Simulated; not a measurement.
Calculated with an electronic-structure code (gas phase, PBE0-D4/def2-TZVP geometries, no zero-point term in ΔE). CBS: MP2 limit from def2 TZ/QZ plus the TZ coupled-cluster correction, frozen cores. DFT in def2-TZVPP. For Br, Ge outer-core shells are correlated without core-valence functions, which leaves a few kJ/mol of doubt a bond. Scalar relativity is left out up to krypton. Each species was taken in one conformer, which may not be the lowest.

Reaction (redistribution): `BC[NH][GeH3]` + `O[SiH2]CBr` → `B[SiH2]CBr` + `OC[NH][GeH3]`

`BC[NH][GeH3]`:

Z-matrix (Å, degrees):
```
C
N 1 1.401
B 1 1.501 2 126.0
H 1 1.216 2 114.5 3 -79.5
H 1 1.091 2 113.1 3 164.4
Ge 2 1.841 1 122.2 3 150.5
H 2 1.009 1 113.5 3 1.8
H 3 1.195 1 118.5 2 173.2
H 3 1.199 1 119.3 2 -14.2
H 6 1.534 2 106.9 1 173.2
H 6 1.536 2 106.6 1 53.3
H 6 1.545 2 112.0 1 -66.0
```

`O[SiH2]CBr`:

Z-matrix (Å, degrees):
```
Si
C 1 1.877
O 1 1.649 2 111.4
H 1 1.486 2 107.7 3 -122.1
H 1 1.479 2 108.5 3 117.2
Br 2 1.948 1 106.1 3 -177.9
H 2 1.089 1 113.4 3 -60.9
H 2 1.089 1 114.0 3 64.9
H 3 0.957 1 118.3 2 -84.9
```

`B[SiH2]CBr`:

```xyz
10

B     1.661   -0.941   -0.286
Si    0.342    0.406    0.416
C    -1.403    0.167   -0.254
Br   -2.612    1.509    0.471
H     1.376   -1.806   -1.062
H     2.798   -0.888    0.081
H     0.295    0.313    1.903
H     0.807    1.774    0.051
H    -1.444    0.269   -1.338
H    -1.820   -0.802    0.018
```

`OC[NH][GeH3]`:

```xyz
11

O    -1.514   -0.045   -0.904
C    -0.149   -0.394   -1.127
N     0.492   -0.733    0.092
Ge    0.599    0.570    1.400
H    -1.897    0.256   -1.734
H    -0.089   -1.246   -1.817
H     0.380    0.455   -1.580
H     0.179   -1.629    0.439
H     1.094    1.834    0.681
H     1.633    0.073    2.425
H    -0.728    0.861    2.126
```

CCSD(T)/CBS gives +40.3 kcal/mol.

Problem. Another level gave +41.6 kcal/mol. Which?
A. r2SCAN-D4/def2-TZVPP
B. ωB97X-V/def2-TZVPP
C. HF/def2-TZVPP
D. PBE-D4/def2-TZVPP

Solution. A. r2SCAN-D4 41.6, HF/def2-TZVPP 36.1, ωB97X-V 38.2, PBE-D4 39.6 kcal/mol.

Largest T1 diagnostic among the species: 0.012.

In def2-TZVPP, CCSD(T) changes the Hartree–Fock value by +2.7 kcal/mol (the triples alone add +0.6 kcal/mol) and MP2 changes it by +6.2 kcal/mol.

CCSD(T)/CBS has its own doubt, a few kJ/mol and more with outer-core shells, so smaller differences from it don't rank the levels.

Wall times of runs on species here (9 to 12 atoms): PBE-D4/def2-TZVPP single point (4 runs), 1.9 to 2.5 s each; PBE0-D4/def2-TZVPP single point (4 runs), 2.3 to 3.2 s each; r2SCAN-D4/def2-TZVPP single point (4 runs), 3.5 to 5.5 s each; PBE0-D4/def2-TZVP relaxation (4 runs), 21 to 48 s each; PBE0-D4/def2-TZVP vibrational analysis (2 runs), 96 s to 2.5 min each; CCSD(T)/def2-TZVPP single point (4 runs), 38 s to 3.1 min each. They ran on 4 threads of various Arm Neoverse and Intel Xeon processors. The hosts were shared, and the program was a development build.
